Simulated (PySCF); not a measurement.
Isomers of C7H7N, mass 105.058 u with the commonest isotopes. Level of theory: PBE0-D3(BJ)/def2-SVP geometry optimisation, gas phase (PySCF 2.14.0). One conformer each, none proved a minimum here; rigid rotors.

Task: Order these by radius of gyration √(Σ m r²/M), largest first.
A. `[CH2:1]=[CH:2][C@@H:3]1[C@H:4]2[C@@H:5]([C:6]#[N:7])[C@@H:8]12` with C1–C2–C3–C4 33°
B. `N#C[C@@]12CC=C[C@@H]1C2`
C. `[CH2:1]=[CH:2][c:3]1[cH:4][cH:5][cH:6][cH:7][n:8]1` with C1–C2–C3–C4 180°
D. `[CH2:1]=[CH:2]/[CH:3]=[CH:4]/[CH:5]=[CH:6]/[C:7]#[N:8]` with C1–C2–C3–C4 180°, C3–C4–C5–C6 180°
E. `[CH2:1]=[CH:2]/[CH:3]=[CH:4]\[CH:5]=[CH:6]/[C:7]#[N:8]` with C1–C2–C3–C4 180°, C3–C4–C5–C6 180°
F. `N#C[C@]12C[C@@H]3[C@H](C1)[C@@H]32`

Result: D (2.874 Å), E (2.590 Å), A (2.142 Å), C (1.963 Å), B (1.876 Å), F (1.818 Å).

Task: Order these by out-of-plane moment Σ m c² = (Ia + Ib − Ic)/2, largest first.
A. `[CH2:1]=[N:2][c:3]1[cH:4][cH:5][cH:6][cH:7][cH:8]1` with C1–N2–C3–C4 44°
B. `[C@@H]12[C@](C2)(CC=C1)C#N`
C. `[CH2:1]=[CH:2][C@@H:3]1[C@H:4]2[C@@H:5]([C:6]#[N:7])[C@@H:8]12` with C1–C2–C3–C4 33°
D. `N#C[C@]12C[C@@H]3[C@H](C1)[C@@H]32`
E. `[CH2:1]=[CH:2][c:3]1[cH:4][cH:5][cH:6][cH:7][n:8]1` with C1–C2–C3–C4 180° (2-vinylpyridine)

Result: D (38.17 u·Å²), B (32.56 u·Å²), C (17.32 u·Å²), A (4.83 u·Å²), E (0.00 u·Å²).

Task: Order these by dipole moment, smallest first.
A. `[CH2:1]=[CH:2][C@@H:3]1[C@H:4]2[C@@H:5]([C:6]#[N:7])[C@@H:8]12` with C1–C2–C3–C4 33°
B. `[CH2:1]=[N:2][c:3]1[cH:4][cH:5][cH:6][cH:7][cH:8]1` with C1–N2–C3–C4 44°
C. `N#C[C@]12C[C@@H]3[C@H](C1)[C@@H]32`
D. `[CH2:1]=[CH:2]/[CH:3]=[CH:4]\[CH:5]=[CH:6]/[C:7]#[N:8]` with C1–C2–C3–C4 180°, C3–C4–C5–C6 180°
E. `[CH2:1]=[CH:2]/[CH:3]=[CH:4]/[CH:5]=[CH:6]/[C:7]#[N:8]` with C1–C2–C3–C4 180°, C3–C4–C5–C6 180°
F. `[CH2:1]=[CH:2][c:3]1[cH:4][cH:5][cH:6][cH:7][n:8]1` with C1–C2–C3–C4 180°

Result: B (1.42 D), F (1.79 D), C (4.20 D), A (4.48 D), D (4.68 D), E (5.24 D).

```json
{"SMILES": "C=Cc1ccccn1", "point group": "Cs", "Ia (u·Å²)": "94.87", "Ib (u·Å²)": "309.92", "Ic (u·Å²)": "404.79", "κ": "-0.81", "μa (D)": "1.19", "μb (D)": "1.33", "μc (D)": "0.00"}
{"SMILES": "C=C/C=C\\C=C/C#N", "point group": "Cs", "Ia (u·Å²)": "56.57", "Ib (u·Å²)": "648.34", "Ic (u·Å²)": "704.90", "κ": "-0.98", "μa (D)": "4.18", "μb (D)": "2.11", "μc (D)": "0.00"}
{"SMILES": "N#C[C@]12C[C@@H]3[C@H](C1)[C@@H]32", "point group": "Cs", "Ia (u·Å²)": "104.16", "Ib (u·Å²)": "281.26", "Ic (u·Å²)": "309.07", "κ": "-0.90", "μa (D)": "4.20", "μb (D)": "0.00", "μc (D)": "0.10"}
{"SMILES": "C=Nc1ccccc1", "point group": "C1", "Ia (u·Å²)": "97.88", "Ib (u·Å²)": "309.09", "Ic (u·Å²)": "397.31", "κ": "-0.81", "μa (D)": "0.01", "μb (D)": "1.07", "μc (D)": "0.94"}
{"SMILES": "C=C[C@@H]1[C@H]2[C@@H](C#N)[C@@H]12", "point group": "Cs", "Ia (u·Å²)": "75.47", "Ib (u·Å²)": "423.93", "Ic (u·Å²)": "464.76", "κ": "-0.96", "μa (D)": "3.66", "μb (D)": "2.58", "μc (D)": "0.01"}
{"SMILES": "C=C/C=C/C=C/C#N", "point group": "Cs", "Ia (u·Å²)": "27.47", "Ib (u·Å²)": "840.52", "Ic (u·Å²)": "867.99", "κ": "-1.00", "μa (D)": "5.13", "μb (D)": "1.09", "μc (D)": "0.00"}
{"SMILES": "N#C[C@@]12CC=C[C@@H]1C2", "point group": "C1", "Ia (u·Å²)": "113.72", "Ib (u·Å²)": "288.71", "Ic (u·Å²)": "337.30", "κ": "-0.83", "μa (D)": "4.01", "μb (D)": "0.56", "μc (D)": "0.91"}
```

Run times: 7 timed runs behind this (PBE0-D3(BJ)/def2-SVP geometry optimisation; inputs of 15 atoms) needed 28 s to 4.2 min of wall time each (median 42 s), on one thread of Arm Neoverse N1 or Arm Neoverse V1 (where recorded). Some hosts were shared, so the times are rough.
